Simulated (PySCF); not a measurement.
H6AsGaO (SMILES [AsH3].[OH][GaH2]), singlet, geometry from GFN2-xTB (such geometries of metal compounds can be far from the true shape); CASSCF(6,5)/STO-3G run with PySCF.

Here is a job for PySCF.
```python
from pyscf import gto, scf, mcscf
import numpy

mol = gto.M(
    atom='''
Ga   -0.899810    0.003602    0.988610
H    -0.455573   -1.084906    1.988395
H    -2.241206   -0.039047    0.223574
O    -0.114266    1.523666    1.080772
H     0.028315    2.376036    1.476167
As    0.830208   -0.406549   -1.146272
H     2.153683    0.195038   -0.819787
H     0.492086    0.770125   -1.993388
H     1.434080   -1.102122   -2.341049
''',
    basis='sto-3g',
    charge=0,
    spin=0,
    verbose=4,
)

mf = scf.RHF(mol)
mf.kernel()
mc = mcscf.CASSCF(mf, 5, 6)
mc.fix_spin_(ss=0.0)
mc.kernel()
occ = numpy.linalg.eigvalsh(mc.fcisolver.make_rdm1(mc.ci, mc.ncas, mc.nelecas))[::-1]
ss = mc.fcisolver.spin_square(mc.ci, mc.ncas, mc.nelecas)[0]
print('natural occupations', occ.round(4), ' <S^2>', round(ss, 4))
```

What the program printed (banner, timings and long lists left out):

```
PySCF version 2.14.0

[INPUT] verbose = 4
[INPUT] num. atoms = 9
[INPUT] num. electrons = 78
[INPUT] charge = 0
[INPUT] spin (= nelec alpha-beta = 2S) = 0
[INPUT] symmetry False subgroup None
[INPUT] Mole.unit = angstrom
[INPUT] Symbol           X                Y                Z      unit          X                Y                Z       unit  Magmom
[...]
nuclear repulsion = 420.627038142315
number of shells = 25
number of NR pGTOs = 141
number of NR cGTOs = 47
basis = sto-3g
ecp = {}

******** <class 'pyscf.scf.hf.RHF'> ********
method = RHF
initial guess = minao
damping factor = 0
level_shift factor = 0
DIIS = <class 'pyscf.scf.diis.CDIIS'>
diis_start_cycle = 1
diis_space = 8
diis_damp = 0
SCF conv_tol = 1e-09
SCF conv_tol_grad = None
SCF max_cycles = 50
direct_scf = True
direct_scf_tol = 1e-13
Set gradient conv threshold to 3.16228e-05
Initial guess from minao.
init E= -4181.8048352233
[...]
cycle= 1 E= -4187.22959178791  delta_E= -5.42  |g|= 0.731  |ddm|= 3.14
[...]
cycle= 2 E= -4187.45673871219  delta_E= -0.227  |g|= 0.143  |ddm|=  1.5
[...]
cycle= 3 E= -4187.46511485645  delta_E= -0.00838  |g|= 0.0369  |ddm|= 0.285
[...]
cycle= 4 E= -4187.46589212894  delta_E= -0.000777  |g|= 0.0126  |ddm|= 0.0774
[...]
cycle= 5 E= -4187.46609529324  delta_E= -0.000203  |g|= 0.00596  |ddm|= 0.0493
[...]
cycle= 6 E= -4187.46618017245  delta_E= -8.49e-05  |g|= 0.00213  |ddm|= 0.0453
[...]
cycle= 7 E= -4187.46619300548  delta_E= -1.28e-05  |g|= 0.00112  |ddm|= 0.0168
[...]
cycle= 8 E= -4187.46619669277  delta_E= -3.69e-06  |g|= 0.000496  |ddm|= 0.00964
[...]
cycle= 9 E= -4187.4661975275  delta_E= -8.35e-07  |g|= 0.000133  |ddm|= 0.00592
[...]
cycle= 10 E= -4187.46619757054  delta_E= -4.3e-08  |g|= 5.9e-05  |ddm|= 0.00117
[...]
cycle= 11 E= -4187.46619757959  delta_E= -9.05e-09  |g|= 3.03e-05  |ddm|= 0.000432
[...]
cycle= 12 E= -4187.46619758264  delta_E= -3.04e-09  |g|= 1.29e-05  |ddm|= 0.000284
[...]
cycle= 13 E= -4187.4661975832  delta_E= -5.59e-10  |g|= 2.87e-06  |ddm|= 0.000147
[...]
Extra cycle  E= -4187.4661975832  delta_E= 9.09e-13  |g|= 1.77e-06  |ddm|= 8.36e-06
converged SCF energy = -4187.4661975832

******** <class 'pyscf.mcscf.mc1step.CASSCF'> ********
CAS (3e+3e, 5o), ncore = 36, nvir = 6
max_cycle_macro = 50
max_cycle_micro = 4
conv_tol = 1e-07
conv_tol_grad = None
orbital rotation max_stepsize = 0.02
orbital rotation threshold for CI restart = 0.01
augmented hessian ah_max_cycle = 30
augmented hessian ah_conv_tol = 1e-12
[...]
CASCI E = -4187.46636994441  S^2 = 0.0000000
[...]
macro iter  40 (  7 JK    2 micro), CASSCF E = -4187.50097620952  dE = -7.46704181e-05  S^2 = 0.0000000
               |grad[o]|=0.001  |grad[c]|=0.00281  |ddm|=0.00214  |maxRot[o]|=0.0698
macro iter  41 (  7 JK    2 micro), CASSCF E = -4187.50110963660  dE = -1.33427077e-04  S^2 = 0.0000000
               |grad[o]|=0.00108  |grad[c]|=0.0092  |ddm|=0.00392  |maxRot[o]|=0.0698
macro iter  42 (  7 JK    2 micro), CASSCF E = -4187.50132570946  dE = -2.16072862e-04  S^2 = 0.0000000
               |grad[o]|=0.00129  |grad[c]|=0.0153  |ddm|=0.00539  |maxRot[o]|=0.0698
macro iter  43 (  7 JK    2 micro), CASSCF E = -4187.50163767838  dE = -3.11968922e-04  S^2 = 0.0000000
               |grad[o]|=0.00152  |grad[c]|=0.0192  |ddm|=0.00654  |maxRot[o]|=0.0698
macro iter  44 (  7 JK    2 micro), CASSCF E = -4187.50203660423  dE = -3.98925848e-04  S^2 = 0.0000000
               |grad[o]|=0.00188  |grad[c]|=0.0195  |ddm|=0.0073  |maxRot[o]|=0.0698
macro iter  45 (  7 JK    2 micro), CASSCF E = -4187.50245520311  dE = -4.18598883e-04  S^2 = 0.0000000
               |grad[o]|=0.00213  |grad[c]|=0.0141  |ddm|=0.00694  |maxRot[o]|=0.0698
macro iter  46 (  7 JK    2 micro), CASSCF E = -4187.50281350384  dE = -3.58300724e-04  S^2 = 0.0000000
               |grad[o]|=0.0021  |grad[c]|=0.00604  |ddm|=0.00574  |maxRot[o]|=0.0698
macro iter  47 (  7 JK    2 micro), CASSCF E = -4187.50307276835  dE = -2.59264518e-04  S^2 = 0.0000000
               |grad[o]|=0.00176  |grad[c]|=0.000954  |ddm|=0.00451  |maxRot[o]|=0.0698
macro iter  48 (  7 JK    2 micro), CASSCF E = -4187.50321796883  dE = -1.45200471e-04  S^2 = 0.0000000
               |grad[o]|=0.00122  |grad[c]|=0.00527  |ddm|=0.00326  |maxRot[o]|=0.0698
macro iter  49 ( 10 JK    3 micro), CASSCF E = -4187.50315912904  dE =  5.88397806e-05  S^2 = 0.0000000
               |grad[o]|=0.000577  |grad[c]|=0.00204  |ddm|=0.000663  |maxRot[o]|=0.0356
macro iter  50 ( 17 JK    4 micro), CASSCF E = -4187.50320760840  dE = -4.84793536e-05  S^2 = 0.0000000
               |grad[o]|=0.000882  |grad[c]|=0.00134  |ddm|=0.000499  |maxRot[o]|=0.0238
1-step CASSCF not converged,  50 macro (679 JK 152 micro) steps
CASSCF canonicalization
Density matrix diagonal elements [1.97108633 1.98845351 1.9777839  0.03579694 0.02687931]
CASSCF energy = -4187.50320760840
CASCI E = -4187.50320760840  E(CI) = -8.31254768176404  S^2 = 0.0000000
natural occupations [1.997  1.9745 1.9659 0.0361 0.0265]  <S^2> 0.0
```

Convergence was not reached.
